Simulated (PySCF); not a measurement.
PySCF input for CH₄O₄Si, SMILES O=C(O)[SiH](O)O, PBE0/def2-TZVP. The structure is a stationary point at PBE0-D3(BJ)/def2-SVP. One conformer was computed; it need not be the lowest.

```python
import numpy as np
from pyscf import gto, scf, dft, lo
from pyscf.data import radii
from pyscf.prop.polarizability import rks as pol

mol = gto.M(
    atom='''
    O     1.26274729   -1.37459557   -0.34797386
    C     0.88683556   -0.49331617    0.39079982
    O     1.61312856   -0.05277791    1.41702465
    Si   -0.81664127    0.32750771    0.07099102
    O    -1.51321223   -0.71806403   -0.99855599
    O    -0.44059061    1.81367167   -0.55065352
    H     2.44497275   -0.55924155    1.41896085
    H    -1.69821652    0.44815562    1.25756696
    H    -0.84773728   -1.27615699   -1.42606184
    H    -1.16363846    2.41615858   -0.74786920
    ''',
    basis='def2-TZVP',
    charge=0,
    spin=0,
    max_memory=1600,
    verbose=4,
)
mf = dft.RKS(mol, xc='pbe0').density_fit(auxbasis='def2-universal-jkfit')
mf.grids.level = 3
mf.conv_tol = 1e-10
mf.max_cycle = 100
mf.kernel()
mf.analyze()

dm = mf.make_rdm1()
dma, dmb = (dm[0], dm[1]) if dm.ndim == 3 else (dm / 2, dm / 2)
S, Zs, sl = mol.intor('int1e_ovlp'), mol.atom_charges(), mol.aoslice_by_atom()[:, 2:]
def atom_sum(d, blocks=sl):
    return np.array([d[p0:p1].sum() for p0, p1 in blocks])
pop = {'Mulliken': (atom_sum(np.diag(dma @ S)), atom_sum(np.diag(dmb @ S)))}
for name, c in (('lowdin', lo.orth_ao(mol, 'lowdin', pre_orth_ao=None)), ('meta_lowdin', lo.orth_ao(mol, 'meta_lowdin'))):
    c = S @ c
    pop[name] = (atom_sum(np.diag(c.T @ dma @ c)), atom_sum(np.diag(c.T @ dmb @ c)))
orbo = mf.mo_coeff[:, mf.mo_occ > 0]
c = S @ lo.vec_lowdin(lo.iao.iao(mol, orbo), S)
ref = lo.iao.reference_mol(mol).aoslice_by_atom()[:, 2:]
pop['IAO'] = (atom_sum(np.diag(c.T @ dma @ c), ref), atom_sum(np.diag(c.T @ dmb @ c), ref))
for name, (a, b) in pop.items():
    print(name, 'charges', (Zs - a - b).round(4), 'spin', (a - b).round(4))
PS, RS = (dma + dmb) @ S, (dma - dmb) @ S
mayer = np.array([[(PS[a:b, c:d] * PS[c:d, a:b].T + RS[a:b, c:d] * RS[c:d, a:b].T).sum() for c, d in sl] for a, b in sl])
c = S @ lo.orth_ao(mol, 'lowdin', pre_orth_ao=None)
wa, wb = c.T @ dma @ c, c.T @ dmb @ c
wiberg = np.array([[2 * (wa[a:b, e:f]**2 + wb[a:b, e:f]**2).sum() for e, f in sl] for a, b in sl])
for i in range(mol.natm):
    for j in range(i):
        if max(mayer[i, j], wiberg[i, j]) > 0.1:
            print(f'bond order {mol.atom_symbol(j)}{j + 1}-{mol.atom_symbol(i)}{i + 1}: Mayer {mayer[i, j]:.3f}, Wiberg (Lowdin) {wiberg[i, j]:.3f}')
# multipoles about the centre of nuclear charge
Zn = np.array([gto.charge(mol.atom_pure_symbol(i)) for i in range(mol.natm)])
O = Zn @ mol.atom_coords() / Zn.sum()
R = mol.atom_coords() - O
with mol.with_common_orig(O):
    r, rr = mol.intor('int1e_r'), mol.intor('int1e_rr').reshape(3, 3, mol.nao, mol.nao)
dip = (Zs @ R - np.einsum('xij,ij->x', r, dma + dmb)) * 2.541746473
q2 = np.einsum('a,ax,ay->xy', Zs, R, R) - np.einsum('xyij,ij->xy', rr, dma + dmb)
quad = (1.5 * q2 - 0.5 * np.trace(q2) * np.eye(3)) * 1.3450342
print('dipole / D', dip.round(4), 'traceless quadrupole (Buckingham) / D A', quad.round(4))
# charges fitted to the electrostatic potential on shells of 1.4 to 2.0 van der Waals radii
rv = radii.VDW[Zn]
leb = dft.LebedevGrid.MakeAngularGrid(50)[:, :3]
pts = np.vstack([p for s in (1.4, 1.6, 1.8, 2.0) for i in range(mol.natm) for p in [mol.atom_coord(i) + s * rv[i] * leb]
                 for p in [p[(np.linalg.norm(p[:, None] - mol.atom_coords(), axis=2) >= s * rv - 1e-6).all(1)]]])
A = 1 / np.linalg.norm(pts[:, None] - mol.atom_coords(), axis=2)
V = A @ Zs - np.hstack([np.einsum('gij,ij->g', mol.intor('int1e_grids', grids=p), dma + dmb) for p in np.array_split(pts, 40)])
n = mol.natm
esp = np.linalg.solve(np.block([[A.T @ A, np.ones((n, 1))], [np.ones((1, n)), np.zeros((1, 1))]]), np.r_[A.T @ V, mol.charge])[:n]
print('ESP charges', esp.round(4))
p = pol.Polarizability(mf)
p.max_cycle_cphf = 60
try:
    alpha = p.polarizability()
except RuntimeError as err:
    print('polarisability failed:', err)
```

Log of the run:

```
PySCF version 2.14.0

[INPUT] verbose = 4
[INPUT] num. atoms = 10
[INPUT] num. electrons = 56
[INPUT] charge = 0
[INPUT] spin (= nelec alpha-beta = 2S) = 0
[INPUT] symmetry False subgroup None
[INPUT] Mole.unit = angstrom
[INPUT] Symbol           X                Y                Z      unit          X                Y                Z       unit  Magmom
[INPUT]  1 O      1.262747290000  -1.374595570000  -0.347973860000 AA    2.386246542637  -2.597609159340  -0.657575293908 Bohr   0.0
[INPUT]  2 C      0.886835560000  -0.493316170000   0.390799820000 AA    1.675876325925  -0.932232454119   0.738504629329 Bohr   0.0
[INPUT]  3 O      1.613128560000  -0.052777910000   1.417024650000 AA    3.048371182114  -0.099735795327   2.677788500258 Bohr   0.0
[INPUT]  4 Si    -0.816641270000   0.327507710000   0.070991020000 AA   -1.543228342317   0.618899875583   0.134153585104 Bohr   0.0
[INPUT]  5 O     -1.513212230000  -0.718064030000  -0.998555990000 AA   -2.859556683042  -1.356944356601  -1.886997341144 Bohr   0.0
[INPUT]  6 O     -0.440590610000   1.813671670000  -0.550653520000 AA   -0.832595585955   3.427342736183  -1.040584342328 Bohr   0.0
[INPUT]  7 H      2.444972750000  -0.559241550000   1.418960850000 AA    4.620328879525  -1.056813366977   2.681447387980 Bohr   0.0
[INPUT]  8 H     -1.698216520000   0.448155620000   1.257566960000 AA   -3.209164123012   0.846891382985   2.376457137702 Bohr   0.0
[INPUT]  9 H     -0.847737280000  -1.276156990000  -1.426061840000 AA   -1.601991284784  -2.411587203049  -2.694866314293 Bohr   0.0
[INPUT] 10 H     -1.163638460000   2.416158580000  -0.747869200000 AA   -2.198957997411   4.565877989718  -1.413267964998 Bohr   0.0

nuclear repulsion = 312.054533697312
number of shells = 84
number of NR pGTOs = 325
number of NR cGTOs = 216
basis = def2-TZVP
ecp = {}


[settings echo left out]
init E= -631.397981982318
  HOMO = -0.336695709294155  LUMO = -0.10235654950138  gap/eV = 6.37669
cycle= 1 E= -630.399079522961  delta_E= 0.999  |g|= 1.29  |ddm|= 2.56
  HOMO = -0.177560701491795  LUMO = -0.00751112377696472  gap/eV = 4.62728
cycle= 2 E= -629.794173421691  delta_E= 0.605  |g|= 2.22  |ddm|= 1.82
  HOMO = -0.300737621346294  LUMO = -0.0288904879084484  gap/eV = 7.39734
cycle= 3 E= -630.668400927529  delta_E= -0.874  |g|= 0.342  |ddm|=  1.3
  HOMO = -0.291738888316495  LUMO = -0.03562857996274  gap/eV = 6.96912
cycle= 4 E= -630.687583136705  delta_E= -0.0192  |g|= 0.131  |ddm|= 0.226
  HOMO = -0.302109832811157  LUMO = -0.0395216796057483  gap/eV = 7.14539
cycle= 5 E= -630.690447133513  delta_E= -0.00286  |g|= 0.0241  |ddm|= 0.0729
  HOMO = -0.297741884405355  LUMO = -0.0349913744115966  gap/eV = 7.14981
cycle= 6 E= -630.690570152415  delta_E= -0.000123  |g|= 0.00572  |ddm|= 0.0203
  HOMO = -0.298664872377849  LUMO = -0.0355062169883524  gap/eV = 7.16091
cycle= 7 E= -630.690575992434  delta_E= -5.84e-06  |g|= 0.00156  |ddm|= 0.0045
  HOMO = -0.298681871893514  LUMO = -0.0355183863681319  gap/eV = 7.16104
cycle= 8 E= -630.690576360399  delta_E= -3.68e-07  |g|= 0.000717  |ddm|= 0.00123
  HOMO = -0.298677571045694  LUMO = -0.035485418523109  gap/eV = 7.16182
cycle= 9 E= -630.690576448666  delta_E= -8.83e-08  |g|= 0.000136  |ddm|= 0.000412
  HOMO = -0.298686644403155  LUMO = -0.0354919103131976  gap/eV = 7.16189
cycle= 10 E= -630.690576452448  delta_E= -3.78e-09  |g|= 4.52e-05  |ddm|= 0.00013
  HOMO = -0.298688424858348  LUMO = -0.0354937676573925  gap/eV = 7.16189
cycle= 11 E= -630.690576452743  delta_E= -2.95e-10  |g|= 2.32e-05  |ddm|= 3.81e-05
  HOMO = -0.298687828064168  LUMO = -0.0354929644508672  gap/eV = 7.16190
cycle= 12 E= -630.69057645283  delta_E= -8.63e-11  |g|= 8.32e-06  |ddm|= 1.45e-05
  HOMO = -0.298688951945785  LUMO = -0.0354930199476016  gap/eV = 7.16193
Extra cycle  E= -630.690576452803  delta_E= 2.66e-11  |g|= 1.51e-05  |ddm|= 1.2e-05
converged SCF energy = -630.690576452803
**** SCF Summaries ****
Total Energy =                        -630.690576452802929
Nuclear Repulsion Energy =             312.054533697311740
One-electron Energy =                -1490.779145048936243
Two-electron Energy =                  548.034034898821574
Two-electron Coulomb Energy =          609.888140589252316
DFT Exchange-Correlation Energy =      -61.854105690430700
HOMO-LUMO gap [eV] =                     7.161926104496231
**** MO energy ****
MO #1   energy= -66.2899444056189  occ= 2
MO #2   energy= -19.2714301977908  occ= 2
MO #3   energy= -19.2230669529366  occ= 2
MO #4   energy= -19.2164732548248  occ= 2
MO #5   energy= -19.2134885375403  occ= 2
MO #6   energy= -10.3538768178224  occ= 2
MO #7   energy= -5.36520973652949  occ= 2
MO #8   energy= -3.70008253287852  occ= 2
MO #9   energy= -3.69950765342876  occ= 2
MO #10  energy= -3.69840292218363  occ= 2
MO #11  energy= -1.15644997594819  occ= 2
MO #12  energy= -1.06498884699016  occ= 2
MO #13  energy= -1.05017051104577  occ= 2
MO #14  energy= -1.03109651551054  occ= 2
MO #15  energy= -0.683035656367004 occ= 2
[...]
pop of  1 C 4pz           0.00097
pop of  1 C 3dxy          0.00533
pop of  1 C 3dyz          0.00286
pop of  1 C 3dz^2         0.00733
pop of  1 C 3dxz          0.00325
pop of  1 C 3dx2-y2       0.00300
pop of  1 C 4dxy          0.00061
pop of  1 C 4dyz          0.00041
pop of  1 C 4dz^2         0.00037
pop of  1 C 4dxz          0.00061
pop of  1 C 4dx2-y2       0.00053
pop of  1 C 4f-3          0.00060
pop of  1 C 4f-2          0.00086
pop of  1 C 4f-1          0.00077
pop of  1 C 4f+0          0.00034
pop of  1 C 4f+1          0.00054
pop of  1 C 4f+2          0.00067
pop of  1 C 4f+3          0.00027
pop of  2 O 1s            1.99995
pop of  2 O 2s            1.62336
pop of  2 O 3s            0.00476
pop of  2 O 4s            0.00153
pop of  2 O 5s            0.00011
pop of  2 O 2px           1.42459
pop of  2 O 2py           1.73204
pop of  2 O 2pz           1.62620
pop of  2 O 3px           0.00588
pop of  2 O 3py           0.00314
pop of  2 O 3pz           0.00402
pop of  2 O 4px           0.00045
pop of  2 O 4py           0.00073
pop of  2 O 4pz           0.00056
pop of  2 O 3dxy          0.00352
pop of  2 O 3dyz          0.00321
pop of  2 O 3dz^2         0.00296
pop of  2 O 3dxz          0.00211
pop of  2 O 3dx2-y2       0.00103
pop of  2 O 4dxy          0.00018
pop of  2 O 4dyz          0.00030
pop of  2 O 4dz^2         0.00013
pop of  2 O 4dxz          0.00015
pop of  2 O 4dx2-y2       0.00010
pop of  2 O 4f-3          0.00040
pop of  2 O 4f-2          0.00016
pop of  2 O 4f-1          0.00005
pop of  2 O 4f+0          0.00004
pop of  2 O 4f+1          0.00045
pop of  2 O 4f+2          0.00011
pop of  2 O 4f+3          0.00004
pop of  3 Si 1s           1.99999
pop of  3 Si 2s           1.99971
pop of  3 Si 3s           0.90907
pop of  3 Si 4s           0.00647
pop of  3 Si 5s           0.00036
pop of  3 Si 2px          1.99989
pop of  3 Si 2py          1.99989
pop of  3 Si 2pz          1.99989
pop of  3 Si 3px          0.67780
pop of  3 Si 3py          0.49135
pop of  3 Si 3pz          0.64064
pop of  3 Si 4px          0.01347
pop of  3 Si 4py          0.00958
pop of  3 Si 4pz          0.01228
pop of  3 Si 5px          0.00139
pop of  3 Si 5py          0.00239
pop of  3 Si 5pz          0.00110
pop of  3 Si 6px          0.00008
pop of  3 Si 6py          0.00018
pop of  3 Si 6pz          0.00009
pop of  3 Si 3dxy         0.01023
pop of  3 Si 3dyz         0.01275
pop of  3 Si 3dz^2        0.01454
pop of  3 Si 3dxz         0.01044
pop of  3 Si 3dx2-y2      0.01150
pop of  3 Si 4dxy         0.00326
pop of  3 Si 4dyz         0.00238
pop of  3 Si 4dz^2        0.00205
pop of  3 Si 4dxz         0.00381
pop of  3 Si 4dx2-y2      0.00345
pop of  3 Si 4f-3         0.00060
pop of  3 Si 4f-2         0.00071
pop of  3 Si 4f-1         0.00109
pop of  3 Si 4f+0         0.00055
pop of  3 Si 4f+1         0.00078
pop of  3 Si 4f+2         0.00110
pop of  3 Si 4f+3         0.00089
pop of  4 O 1s            1.99996
pop of  4 O 2s            1.64323
pop of  4 O 3s            0.00269
pop of  4 O 4s            0.00136
pop of  4 O 5s            0.00012
pop of  4 O 2px           1.71652
pop of  4 O 2py           1.65275
pop of  4 O 2pz           1.70493
pop of  4 O 3px           0.00353
pop of  4 O 3py           0.00447
pop of  4 O 3pz           0.00451
pop of  4 O 4px           0.00120
pop of  4 O 4py           0.00118
pop of  4 O 4pz           0.00101
pop of  4 O 3dxy          0.00387
pop of  4 O 3dyz          0.00219
pop of  4 O 3dz^2         0.00153
pop of  4 O 3dxz          0.00354
pop of  4 O 3dx2-y2       0.00252
pop of  4 O 4dxy          0.00030
pop of  4 O 4dyz          0.00040
pop of  4 O 4dz^2         0.00022
pop of  4 O 4dxz          0.00034
pop of  4 O 4dx2-y2       0.00031
pop of  4 O 4f-3          0.00007
pop of  4 O 4f-2          0.00048
pop of  4 O 4f-1          0.00023
pop of  4 O 4f+0          0.00014
pop of  4 O 4f+1          0.00001
pop of  4 O 4f+2          0.00013
pop of  4 O 4f+3          0.00005
pop of  5 O 1s            1.99996
pop of  5 O 2s            1.63722
pop of  5 O 3s            0.00303
pop of  5 O 4s            0.00129
pop of  5 O 5s            0.00012
pop of  5 O 2px           1.67707
pop of  5 O 2py           1.56577
pop of  5 O 2pz           1.83446
pop of  5 O 3px           0.00293
pop of  5 O 3py           0.00440
pop of  5 O 3pz           0.00537
pop of  5 O 4px           0.00085
pop of  5 O 4py           0.00168
pop of  5 O 4pz           0.00061
pop of  5 O 3dxy          0.00365
pop of  5 O 3dyz          0.00176
pop of  5 O 3dz^2         0.00233
pop of  5 O 3dxz          0.00192
pop of  5 O 3dx2-y2       0.00284
pop of  5 O 4dxy          0.00023
pop of  5 O 4dyz          0.00036
pop of  5 O 4dz^2         0.00029
pop of  5 O 4dxz          0.00016
pop of  5 O 4dx2-y2       0.00035
pop of  5 O 4f-3          0.00025
pop of  5 O 4f-2          0.00018
pop of  5 O 4f-1          0.00023
pop of  5 O 4f+0          0.00017
pop of  5 O 4f+1          0.00011
pop of  5 O 4f+2          0.00014
pop of  5 O 4f+3          0.00016
pop of  6 H 1s            0.62810
pop of  6 H 2s            0.01032
pop of  6 H 3s            0.00665
pop of  6 H 2px           0.00095
pop of  6 H 2py           0.00105
pop of  6 H 2pz           0.00092
pop of  7 H 1s            1.10958
pop of  7 H 2s            0.00436
pop of  7 H 3s            0.00137
pop of  7 H 2px           0.00201
pop of  7 H 2py           0.00029
pop of  7 H 2pz           0.00306
pop of  8 H 1s            0.61893
pop of  8 H 2s            0.00822
pop of  8 H 3s            0.00614
pop of  8 H 2px           0.00127
pop of  8 H 2py           0.00135
pop of  8 H 2pz           0.00128
pop of  9 H 1s            0.62367
pop of  9 H 2s            0.00724
pop of  9 H 3s            0.00615
pop of  9 H 2px           0.00116
pop of  9 H 2py           0.00109
pop of  9 H 2pz           0.00148
 [note: PySCF takes these on meta-Lowdin orbitals]
 ** Mulliken atomic charges  **
charge of    0O =     -0.45605
charge of    1C =      0.29442
charge of    2O =     -0.44227
charge of    3Si =      1.15423
charge of    4O =     -0.75378
charge of    5O =     -0.74988
charge of    6H =      0.35201
charge of    7H =     -0.12068
charge of    8H =      0.36280
charge of    9H =      0.35920
Dipole moment(X, Y, Z, Debye):  0.01614,  1.05000,  0.90203
Mulliken charges [-0.342   0.2013 -0.3486  0.571  -0.5165 -0.5157  0.3172 -0.0394  0.3437
  0.3291] spin [0. 0. 0. 0. 0. 0. 0. 0. 0. 0.]
lowdin charges [ 0.087  -0.581   0.1104  0.07   -0.1074 -0.108   0.1932 -0.0353  0.1899
  0.181 ] spin [0. 0. 0. 0. 0. 0. 0. 0. 0. 0.]
meta_lowdin charges [-0.456   0.2944 -0.4423  1.1542 -0.7538 -0.7499  0.352  -0.1207  0.3628
  0.3592] spin [0. 0. 0. 0. 0. 0. 0. 0. 0. 0.]
IAO charges [-0.4632  0.2669 -0.4679  1.303  -0.8079 -0.7988  0.37   -0.1596  0.3797
  0.3778] spin [0. 0. 0. 0. 0. 0. 0. 0. 0. 0.]
bond order O1-C2: Mayer 1.935, Wiberg (Lowdin) 2.684
bond order O1-O3: Mayer 0.050, Wiberg (Lowdin) 0.203
bond order C2-O3: Mayer 1.214, Wiberg (Lowdin) 1.872
bond order O1-Si4: Mayer 0.057, Wiberg (Lowdin) 0.189
bond order C2-Si4: Mayer 0.890, Wiberg (Lowdin) 0.942
bond order O3-Si4: Mayer 0.001, Wiberg (Lowdin) 0.110
bond order Si4-O5: Mayer 1.249, Wiberg (Lowdin) 1.694
bond order Si4-O6: Mayer 1.236, Wiberg (Lowdin) 1.693
bond order C2-H7: Mayer 0.031, Wiberg (Lowdin) 0.130
bond order O3-H7: Mayer 0.846, Wiberg (Lowdin) 0.954
bond order Si4-H8: Mayer 0.930, Wiberg (Lowdin) 0.906
bond order Si4-H9: Mayer 0.031, Wiberg (Lowdin) 0.116
bond order O5-H9: Mayer 0.850, Wiberg (Lowdin) 0.988
bond order Si4-H10: Mayer 0.032, Wiberg (Lowdin) 0.109
bond order O6-H10: Mayer 0.873, Wiberg (Lowdin) 1.017
dipole / D [0.0161 1.05   0.902 ] traceless quadrupole (Buckingham) / D A [[ 2.2446 -7.2469  4.1862]
 [-7.2469 -0.5441 -3.7294]
 [ 4.1862 -3.7294 -1.7005]]
ESP charges [-0.4914  0.4625 -0.5597  0.7314 -0.6605 -0.6682  0.4468 -0.1137  0.4136
  0.4391]
Isotropic polarizability 48.1964137948
Polarizability anisotropy 5.15059733907
```

The calculation finished and met its thresholds. The polarizability anisotropy that PySCF prints (5.15 bohr³) is formed from the diagonal elements alone (xx 51.53, yy 47.23, zz 45.83 bohr³) and so depends on how the molecule is oriented. The off-diagonal elements are large in this frame (xy −4.99, xz 3.70, yz 4.02 bohr³), so the rotation-invariant anisotropy is much larger than the printed value.

Cost: about 80 core-seconds (a rough figure).
